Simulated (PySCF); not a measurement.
A survey of 17O NMR shifts

A single conformation, no solvent, equivalent nuclei averaged, non-relativistic Hamiltonian. GFN2-xTB geometry; shieldings: GIAO PBE0/pcSseg-1; PySCF 2.14.0 with density-fitted response routines.

Shieldings were converted by a linear fit to measured shifts: 17O (scatter 10.7 ppm rms, 12.2 ppm with the 3 outliers that the fit left out vs liquid water, solution or neat liquid). A few per cent of atoms miss by over 2 rms, more outside the fitted compound classes.

**Question.** Give the 17O shifts of `CC#C[Si@@H](Cl)[C@H](C)OC`, `NC(=O)[C@@H]1[SiH2]O[SiH2]C1=O`, `[H]/N=C\CCO[SiH2]N`, `CC1=C[SiH2]O[C@H]1CCCl`.

**Answer.** 
| compound | environment | δ (ppm) |
| --- | --- | --- |
| CC#C[Si@@H](Cl)[C@H](C)OC | ether oxygen | -16.9 |
| [NH2:1][C:2](=[O:3])[C@@H:4]1[SiH2:5][O:6][SiH2:7][C:8]1=[O:9] | O9: carbonyl oxygen | 679.3 |
| [NH2:1][C:2](=[O:3])[C@@H:4]1[SiH2:5][O:6][SiH2:7][C:8]1=[O:9] | O3: amide-type carbonyl oxygen | 348.9 |
| [NH2:1][C:2](=[O:3])[C@@H:4]1[SiH2:5][O:6][SiH2:7][C:8]1=[O:9] | O6: oxygen bonded to 2 Si, in a 5-membered ring | -7.7 |
| [H]/N=C\CCO[SiH2]N | oxygen bonded to C, Si | -6.1 |
| CC1=C[SiH2]O[C@H]1CCCl | oxygen bonded to C, Si, in a 5-membered ring | 1.2 |

**Question.** Order these by 17O shift, lowest first.
A. FC(F)(F)S/C=C/O[SiH3]
B. CCNC(=O)[SiH2]N
C. Cc1nnc(C=O)n1[SiH](C)C
D. C=CC[Si@@H](O)[C@H](Cl)C=C

**Answer.** D (-22.8 ppm, oxygen bonded to Si, H), A (61.2 ppm, oxygen bonded to C, Si), B (397.7 ppm, amide-type carbonyl oxygen), C (529.9 ppm, aldehyde oxygen).

In solution the two oxygens of a carboxylic acid give one averaged line by proton exchange, and hydrogen bonding shields acid and N–H amide carbonyl oxygens by tens of ppm; neither is in these numbers.

Run times: 8 timed runs behind this (PBE0/pcSseg-1 NMR shielding; inputs of 14 to 22 atoms) took 44 s to 3.1 min of wall time each (median 71 s), on one thread of various Arm Neoverse and Intel Xeon processors (where recorded). Some hosts were shared with other jobs.
